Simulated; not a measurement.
The numbers below are computed, except where a source is named.
Pr2+, configuration [Kr] 4d10 4f3 5s2 5p5.5 5f0.5 (fractional occupations, a model configuration). Level of theory: Dirac Kohn-Sham, LDA (Slater exchange, Perdew-Zunger correlation), spin-unpolarised, spherical densities, finite nucleus; open shells fill j = l - 1/2 first; Fermi nuclear charge, rms radius 4.8919 fm (a radial shooting solver on a logarithmic mesh with Libxc functionals).

X-ray form factor f0, the Fourier transform of the density (f0(0) = 57):

sin(theta)/lambda (1/angstrom)  f0 (electrons)
0.05                                    55.984
0.1                                     53.762
0.15                                    50.893
0.2                                     47.630
0.25                                    44.343
0.3                                     41.272
0.4                                     36.052
0.5                                     31.864
0.6                                     28.360
0.8                                     22.882
1                                       19.196
1.25                                    16.242
1.5                                     14.023
2                                       10.159

The calculation behind this took 0.16 s of wall time on one thread of Intel Xeon Platinum 8488C. The host was shared with other jobs.
